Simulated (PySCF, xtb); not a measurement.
B(F)(Me)2(NH3) (C2H9BFN), SMILES CB(C)F.N (of its parts, which are bonded in the computed structure), neutral, multiplicity 1. Atoms are numbered in the order given.

```xyz
14

B      0.0988    -0.1444     0.0000
F      1.4789     0.1535     0.0000
C     -0.4004    -0.8215     1.3736
H     -1.4981    -0.9342     1.4381
H      0.0230    -1.8371     1.4578
H     -0.0660    -0.2676     2.2709
C     -0.4004    -0.8215    -1.3736
H      0.0230    -1.8371    -1.4578
H     -1.4981    -0.9342    -1.4381
H     -0.0660    -0.2676    -2.2709
N     -0.5543     1.4269     0.0000
H     -1.5761     1.4226     0.0000
H     -0.2303     1.9324     0.8283
H     -0.2303     1.9324    -0.8283
```

Coordinates come from a B3LYP-D3(BJ)/def2-SVP optimisation. The structure was generated by enumeration; whether it is a known compound was not checked.

The numbers are results of C-PCM-PBE0/def2-SVP (PySCF), not measurements.

The values are the electrostatic part of the solvation free energy, E(continuum) − E(gas) at the gas-phase geometry, in a cavity of scaled van der Waals radii (PySCF's table); cavitation and dispersion terms are not included. In vacuum the orbital gap is 7.88 eV. The dipole moment in vacuum is 5.27 D.

**Question.** Estimate the values in water (ε = 78.36), N,N-dimethylformamide (ε = 37.22), dichloromethane (ε = 8.93). (The exact figures need the calculation; the answer reports its results.)

**Answer.** 
```tsv
solvent	ε	ΔG(elec) (kcal/mol)	dipole (D)	gap (eV)
water	78.36	-12.7	6.50	9.02
N,N-dimethylformamide	37.22	-12.5	6.48	9.00
dichloromethane	8.93	-11.3	6.35	8.91
```

For comparison, GFN2-xTB/ALPB(water) (xtb, at the GFN2-xTB geometry, all terms of that model) gives -12.8 kcal/mol.
